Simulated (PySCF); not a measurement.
**Working out the ionisation energy of Ac⁺**

Ac⁺ [Rn] 7s2 (1S) → Ac²⁺ [Rn] 7s1 (2S). All numbers are calculated (PySCF 2.14, scalar relativity by spin-free X2C-1e, in cc-pVDZ-X2C (9s8p6d4f1g, 100 functions)). Frozen: [Xe] 4f14 5d10. Energies in hartree (1 hartree = 27.21139 eV):

```json
{"part": "UHF", "Ac⁺ (lower)": "-25701.178548", "Ac²⁺ (upper)": "-25700.791429"}
{"part": "CCSD correlation", "Ac⁺ (lower)": "-0.206788", "Ac²⁺ (upper)": "-0.171389"}
{"part": "(T)", "Ac⁺ (lower)": "-0.007635", "Ac²⁺ (upper)": "-0.004152"}
```

Q: What does Hartree-Fock give?

A: (-25700.791429) − (-25701.178548) = 0.387119 hartree = 10.534 eV.

Q: What do CCSD and CCSD(T) give?

A: The CCSD correlation energies differ by 0.035399 hartree = 0.963 eV and the triples by 0.003483 hartree = 0.095 eV, so CCSD gives 11.497 eV and CCSD(T) 11.592 eV.

A first-order spin-orbit estimate adds 0.000 eV to CCSD(T) (valence), giving 11.592 eV against 11.75 ± 0.03 eV (semi-empirical (NIST evaluation); NIST Atomic Spectra Database, ionization energies).

A double-zeta basis recovers only part of the correlation energy.

What remains against the reference includes basis incompleteness, the frozen core and higher excitations.
